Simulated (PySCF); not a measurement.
**Electron correlation in Po⁺ (polonium, charge +1)**

[Xe] 4f14 5d10 6s2 6p3, high-spin 4S determinant. Calculation: PySCF 2.14, in x2c-TZVPPall with one added diffuse shell each of s, p, d, f type (12s8p7d4f, 99 functions); the spin-free X2C one-electron Hamiltonian (Gaussian nucleus). Frozen: [Kr] 4d10 4f14; 23 electrons correlated.

| level | correlation energy (mhartree) |
| --- | --- |
| CCSD | -494.31 |
| (T) | -8.69 |
| CCSD(T) | -503.00 |

Diagnostics: T1 = 0.0043, D1 = 0.0168, largest double amplitude 0.028.

Spin-orbit coupling is strong in this species (close to jj coupling), so the high-spin LS determinant is a model state, not a physical level.

Cost of the coupled-cluster step: roughly 100 core-seconds, for 23 correlated electrons.

Iterations:

```
CC2 = 0
CCSD nocc = (np.int64(13), np.int64(10)), nmo = (69, 69)
frozen orbitals [[0, 1, 2, 3, 4, 5, 6, 7, 8, 9, 10, 11, 12, 13, 14, 15, 16, 17, 18, 19, 20, 21, 22, 23, 24, 25, 26, 27, 28, 29], [0, 1, 2, 3, 4, 5, 6, 7, 8, 9, 10, 11, 12, 13, 14, 15, 16, 17, 18, 19, 20, 21, 22, 23, 24, 25, 26, 27, 28, 29]]
max_cycle = 100
direct = 0
conv_tol = 1e-08
conv_tol_normt = 1e-06
diis_space = 8
diis_start_cycle = 0
Init t2, MP2 energy = -0.535025487389171
Init E_corr(UCCSD) = -0.535025487437241
cycle = 1  E_corr(UCCSD) = -0.482965790985177  dE = 0.0520596965  norm(t1,t2) = 0.0530379
cycle = 2  E_corr(UCCSD) = -0.49526416074693  dE = -0.0122983698  norm(t1,t2) = 0.0105681
cycle = 3  E_corr(UCCSD) = -0.494005700857545  dE = 0.00125845989  norm(t1,t2) = 0.00266737
cycle = 4  E_corr(UCCSD) = -0.494306917624826  dE = -0.000301216767  norm(t1,t2) = 0.000750272
cycle = 5  E_corr(UCCSD) = -0.49431849954818  dE = -1.15819234e-05  norm(t1,t2) = 0.000111289
cycle = 6  E_corr(UCCSD) = -0.49430952923012  dE = 8.97031806e-06  norm(t1,t2) = 2.90026e-05
cycle = 7  E_corr(UCCSD) = -0.494309952022578  dE = -4.22792458e-07  norm(t1,t2) = 5.55744e-06
cycle = 8  E_corr(UCCSD) = -0.494310112453153  dE = -1.60430575e-07  norm(t1,t2) = 8.47803e-07
cycle = 9  E_corr(UCCSD) = -0.494310077747841  dE = 3.47053128e-08  norm(t1,t2) = 2.08949e-07
cycle = 10  E_corr(UCCSD) = -0.494310076447949  dE = 1.29989119e-09  norm(t1,t2) = 2.82226e-08
UCCSD converged
E(UCCSD) = -22191.75633673792  E_corr = -0.4943100764479495
UCCSD(T) correction = -0.00869137775929
```

This basis was not built for core-valence correlation, so the inner-shell part is incomplete.

Spin-orbit coupling is strong in this species, so the high-spin LS determinant is a model state.
